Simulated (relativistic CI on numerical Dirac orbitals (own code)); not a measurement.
**One change at a time: Rn XXXII**

Base calculation: Dirac-Coulomb-Breit CI, separate exchange-only KLI orbitals for each configuration, model QED, unscaled Slater integrals.

CI space (outside the closed core [Ar] 3d10 4d10): 4s2 4p6 4f9, 4s2 4p6 4f8 5s, 4s2 4p6 4f7 5s2, 4s2 4p5 4f10, 4s 4p6 4f10, 4s2 4p6 4f8 6s, 4p6 4f11. Levels of other configurations are missing.

Variants: (1) Breit term removed; (2) only the first 3 configurations. Shifts of the energy above 4s2 4p6 4f9 6H°_15/2, in cm⁻¹, for the lowest level and the first level of each name with at least 55 % of one term (blank where a level changes its place among those of its configuration and J or its character, or is not in the variant):

```json
{"Level": "4s2 4p6 4f9 6H°_15/2", "Base": "0.0", "Δ(1)": "0.0", "Δ(2)": "0.0"}
{"Level": "4s2 4p6 4f9 6H°_13/2", "Base": "46931.4", "Δ(1)": "+1432.2", "Δ(2)": "-133.9"}
{"Level": "4s2 4p6 4f9 4M°_21/2", "Base": "91460.8", "Δ(1)": "+5645.5", "Δ(2)": "-15.9"}
{"Level": "4s2 4p6 4f9 4M°_19/2", "Base": "148955.9", "Δ(1)": "+6806.2", "Δ(2)": "-53.3"}
{"Level": "4s2 4p6 4f9 4P°_1/2", "Base": "156298.9", "Δ(1)": "+1279.6", "Δ(2)": "+889.5"}
```

At this charge energies of transitions that change n are usually good to better than 1 %, and those within a shell (Δn = 0) to a few per cent. Terms inside the open d or f shell come out 10 to 20 % too wide with unscaled integrals.

Ionisation energy from the two ground configurations alone: base 1182.99 eV. The NIST ASD value (theoretical) is 1180 eV.

LS names give the leading component of a level, which can be under half, so a name can repeat, a term be missing and a line seem to break the LS rules.

Timing: 3 timed runs behind this took 0.46 to 1.1 s of wall time each, on one thread (processor not recorded).
